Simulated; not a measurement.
Saddle point of CH₆GaNO, singlet (CH₆GaNO ([CH3][NH][GaH][OH]) → CH₅N ([CH3][NH2]) + GaHO ([O][GaH]) (still joined by a long Ga–N bond); bonds formed: N2–H5; bonds broken: O4–H5; bonds weakened to dative contacts: Ga1–N2), PBE0-D4/def2-TZVP structure:

```csv
atom,x (Å),y (Å),z (Å)
Ga1,-1.0040,0.2846,1.4756
N2,0.5216,0.1016,0.1503
C3,0.3890,-0.5488,-1.1465
O4,-0.8621,1.9175,0.9450
H5,0.1017,1.2566,0.2516
H6,-1.6278,-0.8528,2.2996
H7,1.4563,-0.0173,0.5235
H8,1.1508,-0.2009,-1.8503
H9,0.4608,-1.6382,-1.0759
H10,-0.5863,-0.3023,-1.5727
```

Energies are electronic, without zero-point energy. Barriers and step energies count from the start structure reached by relaxing down the imaginary mode; all methods use the PBE0-D4 structures, on which another method's saddle can fall below an end. Computed with an electronic-structure code (basis: def2-TZVPP, with def2-QZVPP for the basis limit); correlated methods freeze the cores. Filled d shells of the heavier atoms are correlated. The def2 sets are not built for correlating such inner shells, so the correlated values are less sure here. B3LYP uses VWN-RPA correlation. Extrapolation: Hartree–Fock as exp(−7.88 √X), correlation as X^−2.97.

| method | barrier (kJ/mol) | step energy (kJ/mol) |
| --- | --- | --- |
| SPW92 | ? | 131.8 |
| PBE-D4 | 151.1 | 121.1 |
| BLYP-D4 | 158.1 | 116.1 |
| r2SCAN-D4 | 170.2 | 137.0 |
| B97M-V | 183.8 | 137.6 |
| PBE0-D4 | 178.9 | 147.6 |
| B3LYP-D4 | 180.5 | 138.9 |
| r2SCAN0-D4 | 190.6 | 157.2 |
| BHLYP-D4 | 211.6 | 166.8 |
| CAM-B3LYP-D4 | 190.0 | 151.6 |
| wB97X-V | 192.4 | 154.2 |
| wB97M-V | ? | 151.6 |
| B2PLYP | 179.2 | 135.1 |
| PBE-QIDH | 188.7 | 153.8 |
| RPA on PBE | 176.5 | 134.3 |
| HF | 259.6 | 197.5 |
| MP2 | ? | 137.7 |
| CCSD | 201.0 | 158.0 |
| CCSD(T) | 185.7 | 145.2 |

Question: Fill in the withheld barriers. (An estimate is asked for; the value comes from the calculation.)

Answer: By the calculation: MP2 176.5; SPW92 140.9; wB97M-V 189.6 kJ/mol. Each is the energy of the saddle less that of the start structure, by the same method.

For comparison, the barrier by CCSD(T) at an estimated basis limit (MP2 extrapolated from triple and quadruple zeta, plus CCSD(T) − MP2 in triple zeta) is 188.6 kJ/mol.

T1 diagnostic: at most 0.023.

Labels in which every atom is bracketed show which atoms are joined, not bond orders.

For scale, one of the runs: CCSD(T)/def2-TZVPP, 225 basis functions, launched by `dft run in.yaml --threads 4 --pin off --events-out ev --progress --plain --max-ram 9574MiB`. The run took 3.9 min on 4 CPU threads of an Intel Xeon (shared host), with 3.8 GiB of host memory at its peak.
